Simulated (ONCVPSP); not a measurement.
**Transferability test, ONCV potential for Ra**

```json
{"Element": "radium (Ra)", "Generator": "ONCVPSP 4.0.1", "Type": "optimised norm-conserving Vanderbilt (ONCV)", "Functional": "PBEsol", "Relativity": "scalar-relativistic", "Frozen core": "[Xe] 4f14 5d10", "Valence charge": "10", "Reference configuration": "6s2 6p6 7s2", "Partial waves": "6s+7s: rc 2.70 bohr, ncon 3, nbas 6, qcut 5.2 1/bohr, 2 projectors; 6p: rc 3.10 bohr, ncon 4, nbas 8, qcut 6.3 1/bohr, 1 projector; d scattering state at 0.15 Ha: rc 3.38 bohr, ncon 3, nbas 6, qcut 3.2 1/bohr, 1 projector", "Local potential": "polynomial inside 2.34 bohr (lpopt 5, dvloc0 0 Ha)", "Core correction": "none"}
```

In the d channel the program set the typed energies aside and used 0.050 Ha.

Energies are relative to the spin-unpolarised reference configuration 6s2 6p6 7s2; without spin polarisation the order of configurations can differ from experiment.

| valence configuration | charge | ΔE all-electron (eV) | error AE − PS (meV) |
| --- | --- | --- | --- |
| 6s2 6p6 7s1 | +1 | 5.472 | -0.9 |
| 6s2 6p6 7s0 | +2 | 15.547 | -2.1 |
| 6s2 6p6 7s1.5 | +0.5 | 2.184 | -0.3 |
| 6s2 6p6 7s0 7p1 | +1 | 8.537 | +23 |

Note: no bound ghost flagged; GHOST(+) flagged for s at 91.5 eV.

The ONCVPSP run behind this took 5 s (wall time) on one thread (processor not recorded).
